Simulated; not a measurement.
Reactions of C₂H₆ClNSi, SMILES `CC(Cl)=N[SiH3]`.

Program: an electronic-structure code. Geometries: PBE0-D4/def2-TZVP. ΔE: electronic, gas phase. CCSD(T)/CBS is the MP2 limit (def2-TZVPP, def2-QZVPP) plus CCSD(T) − MP2 in def2-TZVPP, frozen cores. This one scheme is used for every species, atoms too. Double bonds are as drawn, so ΔE can hold a change between cis and trans. Functionals use def2-TZVPP. B3LYP here is the variant with VWN-RPA as its local correlation; programs differ in this. No spin–orbit coupling; open shells (•) take unrestricted orbitals. Spin–orbit coupling would lower the free atoms: a little for C, Cl, Si. def2 core potentials past Kr. Bonds to Cd, Ga, Ge, Sn are less sure, by a few kJ/mol each and by 10 to 20 or more in all where they break to atoms, as the def2 sets lack core-valence functions. Scalar relativity is left out up to krypton. Each species was taken in one conformer, which may not be the lowest.

| reaction | r2SCAN-D4 (kJ/mol) | PBE-D4 (kJ/mol) | B3LYP-D4 (kJ/mol) | CCSD(T)/CBS(def2) (kJ/mol) |
| --- | --- | --- | --- | --- |
| `C/C(Cl)=N\[SiH3]` + `CC[Si]O` → `CC[Si]O[SiH3]` + `CC(=N)Cl` | -57 | -50 | -61 | -63 |
| `C/C(Cl)=N\[SiH3]` + `[SH][SnH3]` → `C[S][SnH3]` + `[SiH3]/N=C/Cl` | 44 | 40 | 41 | 39 |
| `C/C(Cl)=N\[SiH3]` + `[CH3][Ga]([CH3])[OH]` → `[CH3][Ga]([CH3])[O][SiH3]` + `CC(=N)Cl` | -72 | -63 | -72 | -74 |
| `C/C(Cl)=N\[SiH3]` + `[NH2][Ge][OH]` → `[NH2][Ge][O][SiH3]` + `CC(=N)Cl` | -73 | -65 | -72 | -76 |
| `C/C(Cl)=N\[SiH3]` + `[OH][Cd][Cl]` → `[SiH3][O][Cd][Cl]` + `CC(=N)Cl` | -71 | -61 | -69 | -74 |
| `C/C(Cl)=N\[SiH3]` + `CCCCO` → `CCCCOC` + `[SiH3]/N=C/Cl` | 63 | 62 | 58 | 63 |
| `C/C(Cl)=N\[SiH3]` → `N=C([SiH3])CCl` | 97 | 89 | 93 | 83 |
| `C/C(Cl)=N\[SiH3]` → 2 C• + Cl• + 6 H• + N• + Si• | 3965 | 4046 | 3966 | 3948 |
| `C/C(Cl)=N\[SiH3]` + H₂ → `[SiH3]/N=C/Cl` + CH₄ | -42 | -41 | -45 | -44 |
| `C/C(Cl)=N\[SiH3]` + H₂ → `C/C=N\[SiH3]` + HCl | -29 | -28 | -36 | -42 |

Largest T1 diagnostic: 0.015, for `[OH][Cd][Cl]`.

Wall-clock times of runs on species here (2 to 15 atoms): CCSD(T)/def2-QZVPP single point (3 runs), 0.15 to 4.8 s each on 2 threads; PBE0-D4/def2-TZVP vibrational analysis (18 runs), 0.15 s to 3.7 min each on 2 to 4 threads, plus one NVIDIA H100 GPU for one of the runs. They ran on various AMD EPYC, Arm Neoverse and Intel Xeon processors (where recorded). Some hosts and some GPUs were shared, so the times are rough. The program was a development build.
